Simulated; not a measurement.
Trial structure: [Al(OSiH3)2]+ (intended: SMILES [SiH3][O][Al+][O][SiH3]), positions of O2 and Si3 exchanged.

```xyz
11

Al     0.0128    -0.0270     0.0231
O     -2.8183     0.3538     1.8055
Si    -1.3427     0.1387     0.8806
H     -2.6442    -0.6565     2.8438
H     -3.8133     0.0743     0.7778
H     -2.6881     1.7452     2.2245
O      1.3534    -0.1877    -0.8535
Si     2.8128    -0.3431    -1.8111
H      2.3499    -1.2544    -2.8573
H      3.7527    -0.8941    -0.8360
H      3.0251     1.0508    -2.1974
```
Charge +1, spin multiplicity 1.

Question: Does this structure survive relaxation with B3LYP (VWN5)/def2-TZVP, restricted, and what comes out?

Answer: After 30 energy evaluations the energy has fallen by 1548.7 kJ/mol and it rearranges. Against the start: Newly counted as bonds: O2–H4 (1.46 → 0.97 Å), O2–H6 (1.46 → 0.97 Å), Si3–H5 (2.47 → 1.51 Å). The end point (C1): very flat minimum (lowest mode 1 cm⁻¹; its symmetry is not resolved).

Final geometry:
Distances (Å): Al1–Si3 2.583, Al1–O7 1.644, O2–Si3 2.005, O2–H4 0.969, O2–H6 0.970, Si3–H5 1.514, O7–Si8 1.678, Si8–H9 1.475, Si8–H10 1.475, Si8–H11 1.475; angles (°): Si3–Al1–O7 166.9, Si3–O2–H4 117.6, Si3–O2–H6 121.0, H4–O2–H6 109.2, Al1–Si3–O2 95.3, Al1–Si3–H5 86.6, O2–Si3–H5 88.1, Al1–O7–Si8 178.7, O7–Si8–H9 107.5, O7–Si8–H10 107.4, O7–Si8–H11 107.5, H9–Si8–H10 111.4, H9–Si8–H11 111.4, H10–Si8–H11 111.3.

Another start of this set ends 213.3 kJ/mol lower at this level (the intended structure, SMILES [SiH3][O][Al+][O][SiH3]; D3). Bonds are judged by distance (1.2 times the sum of covalent radii, 1.32 for bridging hydrogen, 1.5 where pieces are held stiffly; atoms across a flat four-ring of two O, N, S or halogen bridges, and doubly bridged s-block atoms, are not joined).
